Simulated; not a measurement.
`CSC[SiH3]` → `CSC` + `[SiH2]` at 600 K and 1 bar (silylene formation by 1,1-elimination).

Calculated with an electronic-structure code (gas phase, PBE0-D4/def2-TZVP geometries, no zero-point term in ΔE). CCSD(T)/CBS is the MP2 limit (def2-TZVPP, def2-QZVPP) plus CCSD(T) − MP2 in def2-TZVPP, frozen cores. This one scheme is used for every species. One conformer a species, not always the lowest.

```csv
species,CCSD(T)/CBS energy (Eh),H − E (kJ/mol),S (J/(mol·K))
`CSC[SiH3]`,-767.76630,301.7,444.0
`CSC`,-477.48821,242.4,347.0
`[SiH2]`,-290.19011,52.1,233.9
```

H − E and S are ideal-gas, rigid-rotor, harmonic terms from PBE0-D4/def2-TZVP, for one conformer and one mirror image of each species. 1 Eh = 2625.50 kJ/mol, R = 8.31446 J/(mol·K).

Q: By hand: ΔE, ΔH, ΔS and ΔG.

A: ΔE = (-477.48821) + (-290.19011) − (-767.76630) = 0.08798 Eh = 231.0 kJ/mol. Δ(H − E) = 242.4 + 52.1 − 301.7 = -7.2, so ΔH = 223.8 kJ/mol. ΔS = 347.0 + 233.9 − 444.0 = 136.9 J/(mol·K). ΔG = 223.8 − 600 × (136.9)/1000 = 141.7 kJ/mol.

Q: By hand: the equilibrium constant, and the temperature at which ΔG would vanish if ΔH and ΔS stayed fixed.

A: log₁₀ K = −ΔG/(RT ln 10) = -12.3. ΔG = 0 at ΔH/ΔS = 1635 K.

The number of gas molecules changes by +1, which sets the sign of ΔS. A doubt of 5 kJ/mol in ΔE shifts log₁₀ K by 0.4 here. Other conformers and mirror images would add mixing entropy, several J/(mol·K) or more a flexible species. Modes under 60 cm⁻¹, often nearly free rotors, make the harmonic entropy too high. These are equilibria of isolated gas molecules and say nothing of rates. Largest T1 diagnostic: 0.014 (customary marks: 0.02 for closed shells, 0.045 for open ones).

Wall times of runs on species here (3 to 12 atoms): PBE0-D4/def2-TZVPP single point (3 runs), 0.25 to 3.1 s each; PBE0-D4/def2-TZVP relaxation (3 runs), 1.3 to 16 s each; MP2/def2-QZVPP single point (2 runs), 12 to 23 s each; PBE0-D4/def2-TZVP vibrational analysis (3 runs), 0.9 s to 2.2 min each. They ran on 2 to 4 threads of Arm Neoverse V2 (where recorded). Some hosts were shared, so the times are rough. The program was a development build.
